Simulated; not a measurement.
All-electron atom: Mc in [Rn] 5f14 6d8 7s2 7p3 7d2 (a chosen configuration; the ground configuration is not known). Calculated with a radial shooting solver on a logarithmic mesh with Libxc functionals: Dirac Kohn-Sham, PBE, spin-unpolarised, spherical densities, point nucleus; open shells fill j = l - 1/2 first.

Normalised radial functions P(r) = r R(r) (large component), r in bohr:

r           7d3/2
0.002439   0.0001
0.00344    0.0003
0.004853   0.0006
0.006845   0.0014
0.009656   0.0029
0.01362    0.0060
0.01906    0.0117
0.02688    0.0217
0.03792    0.0355
0.05349    0.0474
0.07546    0.0427
0.1064     0.0061
0.1501    -0.0487
0.2118    -0.0589
0.2987     0.0179
0.4214     0.0926
0.5944     0.0308
0.8384    -0.1133
1.183     -0.1499
1.668     -0.0106
2.353      0.2058
3.319      0.3717
4.682      0.4275
6.605      0.3683
9.316      0.2203
13.14      0.0851
18.54      0.0184

7d3/2: eigenvalue -1.170 eV, 4 radial nodes at r = 0.111, 0.281, 0.641, 1.70 bohr, <r> = 5.95 bohr, 90 % of the charge inside 9.28 bohr.

The run behind this took 0.29 s (wall time) on one thread (processor not recorded).
